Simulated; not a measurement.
`[CH3][GaH][CH3]` + `CN(C)N[SiH3]` → `CN(C)[NH][Ga]([CH3])[CH3]` + SiH₄  (redistribution)

Gas-phase electronic energies from the program, PBE0-D4/def2-TZVP geometries. CBS: MP2 limit from def2 TZ/QZ plus the TZ coupled-cluster correction, frozen cores. This one scheme is used for every species. Functionals use def2-TZVPP. For Ga outer-core shells are correlated without core-valence functions, which leaves a few kJ/mol of doubt a bond. Scalar relativity is left out up to krypton. Each species was taken in one conformer, which may not be the lowest.

CCSD(T)/CBS gives -33.7 kJ/mol.

(1) Another level gave -26.0 kJ/mol. Which?
A. r2SCANh/def2-TZVPP
B. SCS-MP2/def2-TZVPP
C. HF/def2-TZVPP
D. LC-ωPBE/def2-TZVPP

Largest T1 diagnostic among the species: 0.012.

Results:

(1) A. r2SCANh -26.0, SCS-MP2/def2-TZVPP -35.0, HF/def2-TZVPP -16.7, LC-ωPBE -21.8 kJ/mol.

At CCSD(T), def2-SVP lies −15.4 kJ/mol from the extrapolated value and def2-TZVPP −3.0 kJ/mol. From r2SCAN to r2SCAN0 (25 % exact exchange), in def2-TZVPP and without D4, ΔE moves by +4.1 kJ/mol. In def2-TZVPP, CCSD(T) changes the Hartree–Fock value by −20.0 kJ/mol (the triples alone add −3.5 kJ/mol) and MP2 changes it by −21.2 kJ/mol.

CCSD(T)/CBS has its own doubt, a few kJ/mol and more with outer-core shells, so smaller differences from it don't rank the levels.

Wall times of runs on species here (5 to 20 atoms): PBE0-D4/def2-TZVPP single point (4 runs), 0.45 to 3.5 s each on 2 to 4 threads, plus one NVIDIA H100 GPU for one of the runs; PBE0-D4/def2-TZVP vibrational analysis (3 runs), 9 s to 3.4 min each on 2 to 4 threads. The processor was Arm Neoverse V2 (where recorded). Some hosts and some GPUs were shared with other jobs. The program was a development build.
